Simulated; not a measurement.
Rg, configuration [Rn] 5f14 6d10 7s1 (a chosen configuration; the ground configuration is not known). Method: Dirac Kohn-Sham, LDA (Slater exchange, Perdew-Wang correlation), spin-unpolarised, spherical densities, point nucleus; computed with a radial shooting solver on a logarithmic mesh with Libxc functionals.

X-ray form factor f0, the Fourier transform of the density (f0(0) = 111):

sin(theta)/lambda (1/angstrom)  f0 (electrons)
0.05                                   109.596
0.1                                    105.858
0.15                                   100.805
0.2                                     95.333
0.25                                    89.962
0.3                                     84.910
0.4                                     75.936
0.5                                     68.340
0.6                                     61.889
0.8                                     51.693
1                                       44.230
1.25                                    37.489
1.5                                     32.440
2                                       24.644

The run behind this took 0.32 s (wall time) on one thread (processor not recorded).
